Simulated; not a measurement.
# Telling isomers of C2H2GaN apart by their spectra

These gas-phase data were calculated for one isomer of C2H2GaN at B3LYP-D3(BJ)/def2-SVP (harmonic, unscaled wavenumbers; equilibrium rotational constants with average atomic masses):

```
rotational constants            : 25.57, 2.22, 2.043 GHz
all wavenumbers above 1500 cm⁻¹ : 3520, 3485, 2208
```

Candidates:

(1) `C=C=[N][Ga]`, a singlet
(2) `C#C[NH][Ga]`, a singlet
(3) `N#C[CH2][Ga]`, a singlet

Task: Assign the data to one candidate and say why.

Result: Candidate (2). The band at 3520 cm⁻¹ lies where the N–H stretch is expected; (3) has no mode between 3250 and 3800 cm⁻¹. The band at 3520 cm⁻¹ lies where the ≡C–H stretch is expected; (1) has no mode between 3300 and 3560 cm⁻¹.

The same quantities for all candidates:

```tsv
	rotational constants (GHz)	wavenumbers above 1500 cm⁻¹	E above the lowest, B3LYP-D3(BJ)/def2-SVP (kcal/mol)
(1)	281.8, 1.643, 1.634	3263, 3164, 2172	0.0
(2)	25.57, 2.22, 2.043	3520, 3485, 2208	22.4
(3)	14.73, 2.554, 2.208	3117, 3053, 2309	2.9
```

Programs: an electronic-structure code.

Time and hardware: 6 timed runs behind this (inputs of 6 atoms) took 7.8 to 43 s of wall time each (median 30 s), on 2 threads of Arm Neoverse V1. The hosts were shared, so the times are rough. The program was a development build.
